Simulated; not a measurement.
Reactions of `[NH2][AlH][CH2][GeH3]`.

Computed with an electronic-structure code on PBE0-D4/def2-TZVP structures; ΔE is electronic, products minus reactants. CBS: MP2 limit from def2 TZ/QZ plus the TZ coupled-cluster correction, frozen cores. This one scheme is used for every species. Functionals use def2-TZVPP. For Ge outer-core shells are correlated without core-valence functions, which leaves a few kJ/mol of doubt a bond. Scalar relativity is left out up to krypton. Each species was taken in one conformer, which may not be the lowest.

```
                                                                                   reaction  r2SCAN-D4 (kJ/mol)  PBE0-D4 (kJ/mol)  B2PLYP (kJ/mol)  CCSD/CBS(def2) (kJ/mol)
                 `[NH2][AlH][CH2][GeH3]` + `[SiH3]S` → `[SiH3]S[CH2][GeH3]` + `[NH2][AlH2]`                  71                67               68                       69
                          `[NH2][AlH][CH2][GeH3]` + `BS` → `B[S][AlH][NH2]` + `[CH3][GeH3]`                 -93               -92              -93                      -92
`[NH2][AlH][CH2][GeH3]` + `FC(F)(F)O[SiH3]` → `FC(F)(F)[O][GeH3]` + `[NH2][AlH][CH2][SiH3]`                  31                31               35                       40
                      `[NH2][AlH][CH2][GeH3]` + `CBOCC` → `[CH3][AlH][CH2][GeH3]` + `CBOCN`                 123               117              125                      126
                     `[NH2][AlH][CH2][GeH3]` + `CNCO` → `C[NH][AlH][NH2]` + `OC[CH2][GeH3]`                 -69               -65              -74                      -76
         `[NH2][AlH][CH2][GeH3]` + `[SiH3]CC=S` → `[NH2][AlH][CH]=S` + `[SiH3]C[CH2][GeH3]`                  54                50               45                       40
                    `[NH2][AlH][CH2][GeH3]` + ethylene → `C=[CH][AlH][NH2]` + `[CH3][GeH3]`                   4                 5                2                        6
                        `[NH2][AlH][CH2][GeH3]` + `BSB` → `B[S][AlH][NH2]` + `B[CH2][GeH3]`                 -49               -48              -46                      -47
```

(1) Give the CCSD(T)/CBS values in the same order. (An estimate is asked.)

Largest T1 diagnostic: 0.016, for `[SiH3]CC=S`.

Answers

(1) The program gave: 68, -92, 39, 126, -74, 41, 6, -47 kJ/mol.

Wall times of runs on species here (5 to 14 atoms): PBE0-D4/def2-TZVPP single point (23 runs), 0.5 to 4.8 s each on 2 to 4 threads, plus one NVIDIA H100 GPU for one of the runs; r2SCAN-D4/def2-TZVPP single point (23 runs), 1.1 to 8 s each on 2 to 4 threads, plus one NVIDIA H100 GPU for one of the runs; CCSD(T)/def2-TZVPP single point (23 runs), 1.5 s to 6.9 min each on 2 to 4 threads, plus one NVIDIA H100 GPU for one of the runs; PBE0-D4/def2-TZVP vibrational analysis (18 runs), 8 s to 5 min each on 2 to 4 threads. They ran on various AMD EPYC, Arm Neoverse and Intel Xeon processors (where recorded). Some hosts and some GPUs were shared with other jobs. The program was a development build.
